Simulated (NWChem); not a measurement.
System: BH$_{4}$SCl; SMILES of its parts BCl.S

```xyz
7

B      0.9834     0.2334     0.0000
H      1.6046     0.0810    -1.0309
H      1.6046     0.0810     1.0309
Cl    -0.1847     1.6339     0.0000
S     -0.1152    -1.4851     0.0000
H     -1.0092    -1.2089     0.9786
H     -1.0092    -1.2089    -0.9786
```
Atoms are numbered in this order, from 1.

Program: NWChem. Pople sets run with spherical d functions. STO-3G and 3-21G are far too small for this property and stand as cheap habits. The geometry was optimised at PBE0/def2-SVP. GIAO values for the isolated, static molecule; σ is the absolute isotropic shielding, δ = σ(reference) − σ with the isolated reference molecule computed at the same levels (11B: boron trifluoride, 1H: tetramethylsilane).

Order these runs by computing time, cheapest first, and give rough ratios: LDA (Slater exchange, VWN5)/pcSseg-1; Hartree-Fock/STO-3G; B3LYP/6-311G**.

Hartree-Fock/STO-3G (1), LDA (Slater exchange, VWN5)/pcSseg-1 (6), B3LYP/6-311G** (20). Ratios are rough, from one shared machine; the cheapest took about 5 core-seconds (a rough figure). What differs between the cheapest and the dearest: δ B1 (ppm) -8.0 → -15.3; δ H2 (ppm) 2.49 → 3.84; σ Cl4 (ppm) 1166.8 → 912.9; σ S5 (ppm) 860.1 → 506.5.
